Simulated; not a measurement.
Results of a calculation; reference values are marked as such.
All-electron atom: the molybdenum ion Mo4+ in [Kr] 4d2. Code: a radial shooting solver on a logarithmic mesh with Libxc functionals. Model: scalar-relativistic Kohn-Sham, XLYP, spin-unpolarised, spherical densities, finite nucleus; Fermi nuclear charge, rms radius 4.4091 fm.

Normalised radial functions P(r) = r R(r), r in bohr:

r,4s,5p
0.001198,0.0414,0.0003
0.001384,0.0471,0.0004
0.001585,0.0531,0.0005
0.001831,0.0602,0.0006
0.002114,0.0682,0.0008
0.002422,0.0766,0.0011
0.002797,0.0864,0.0014
0.00323,0.0971,0.0018
0.003701,0.1082,0.0023
0.004274,0.1209,0.0030
0.004936,0.1345,0.0038
0.005701,0.1489,0.0050
0.006531,0.1630,0.0063
0.007543,0.1781,0.0081
0.008711,0.1930,0.0105
0.009981,0.2063,0.0132
0.01153,0.2188,0.0169
0.01331,0.2287,0.0215
0.01525,0.2344,0.0268
0.01761,0.2351,0.0337
0.02034,0.2288,0.0420
0.0233,0.2147,0.0514
0.02691,0.1893,0.0630
0.03108,0.1518,0.0762
0.03561,0.1041,0.0900
0.04113,0.0406,0.1055
0.0475,-0.0350,0.1212
0.05441,-0.1146,0.1351
0.06284,-0.2020,0.1471
0.07258,-0.2844,0.1541
0.08315,-0.3478,0.1537
0.09603,-0.3875,0.1432
0.1109,-0.3863,0.1199
0.1281,-0.3336,0.0823
0.1467,-0.2323,0.0337
0.1695,-0.0744,-0.0290
0.1957,0.1199,-0.0976
0.2242,0.3116,-0.1595
0.259,0.4872,-0.2113
0.2991,0.5942,-0.2369
0.3426,0.5997,-0.2275
0.3957,0.4856,-0.1764
0.457,0.2519,-0.0845
0.5236,-0.0513,0.0305
0.6046,-0.4093,0.1642
0.6983,-0.7422,0.2852
0.8,-0.9789,0.3633
0.9239,-1.1076,0.3849
1.067,-1.0977,0.3288
1.222,-0.9781,0.2038
1.412,-0.7772,0.0108
1.63,-0.5527,-0.2145
1.868,-0.3601,-0.4214
2.157,-0.2027,-0.5957
2.491,-0.0995,-0.6926
2.877,-0.0420,-0.6962
3.297,-0.0159,-0.6172
3.807,-0.0046,-0.4707
4.397,-0.0011,-0.3080
5.037,-0.0002,-0.1791
5.818,0.0000,-0.0858
6.719,0.0000,-0.0341
7.697,0.0000,-0.0117
8.89,0.0000,-0.0030

4s: eigenvalue -111.17 eV, 3 radial nodes at r = 0.0445, 0.179, 0.512 bohr, <r> = 1.09 bohr, 90 % of the charge inside 1.57 bohr. 5p (empty): eigenvalue -30.241 eV, 3 radial nodes at r = 0.159, 0.506, 1.42 bohr, <r> = 2.86 bohr, 90 % of the charge inside 4.04 bohr.

Run time: the calculation behind this took 0.15 s of wall time on one thread (processor not recorded).
